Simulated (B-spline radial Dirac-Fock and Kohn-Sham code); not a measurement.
The computed values come from a radial atomic solver: multi-electron Dirac-Fock with separately optimised hole states, Breit and Lamb-shift corrections added in first order. Free atoms and ions in their tabulated ground configurations, energies from the vacuum level.

Q: Order these levels by binding energy, lowest first.
A. Dy³⁺ 4p1/2
B. Cf 4f7/2
C. Sg²⁺ 5d5/2
D. Ge⁵⁺ 3s
E. Rh⁵⁺ 3d5/2
F. Cm⁴⁺ 5s

A: C (222.7 eV), D (273.2 eV), A (378.5 eV), E (395.2 eV), F (442.1 eV), B (526.6 eV).
